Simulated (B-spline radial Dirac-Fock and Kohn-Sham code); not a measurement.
# Compton profile of Cm³⁶⁺

System: Cm³⁶⁺, [Kr] 4d10 4f14.

Level of theory: the impulse approximation on Dirac-Fock densities; a radial finite-basis atomic code. pz is in atomic units of momentum; subshell profiles are per electron, for a selection of subshells; open shells are spread over both j values by their weights.

| pz | J total | J 3s1/2 | J 3p1/2 | J 4f7/2 |
| --- | --- | --- | --- | --- |
| 0 | 2.456 | 0.0546 | 0.0317 | 0.0420 |
| 0.62 | 2.450 | 0.0543 | 0.0317 | 0.0420 |
| 0.84 | 2.446 | 0.0541 | 0.0317 | 0.0420 |
| 1.1 | 2.438 | 0.0537 | 0.0317 | 0.0420 |
| 1.5 | 2.422 | 0.0529 | 0.0317 | 0.0420 |
| 2.1 | 2.389 | 0.0512 | 0.0317 | 0.0420 |
| 2.8 | 2.334 | 0.0487 | 0.0317 | 0.0420 |
| 3.8 | 2.223 | 0.0443 | 0.0314 | 0.0418 |
| 5.2 | 2.006 | 0.0369 | 0.0308 | 0.0409 |
| 7 | 1.654 | 0.0271 | 0.0291 | 0.0372 |
| 9.5 | 1.177 | 0.0157 | 0.0250 | 0.0275 |
| 13 | 0.7240 | 0.00688 | 0.0173 | 0.0140 |
| 17 | 0.4475 | 0.00431 | 0.00921 | 0.00546 |
| 24 | 0.2209 | 0.00395 | 0.00236 | 0.000960 |
| 32 | 0.1135 | 0.00218 | 0.00116 | 0.000144 |

J(0) = 2.456. The 4f7/2 subshell gives the largest part, 14 %.

Mean momentum ⟨p⟩ by subshell (a.u.): 1s1/2 121, 2s1/2 43.0, 2p1/2 55.6, 2p3/2 43.5, 3s1/2 21.2, 3p1/2 25.2, 3p3/2 21.6, 3d3/2 25.9, 3d5/2 24.9, 4s1/2 11.5, 4p1/2 13.0, 4p3/2 11.6, 4d3/2 13.1, 4d5/2 12.7, 4f5/2 14.0, 4f7/2 13.8.

Values without a named source are computed, but for edge energies of neutral atoms, which are taken from tables.
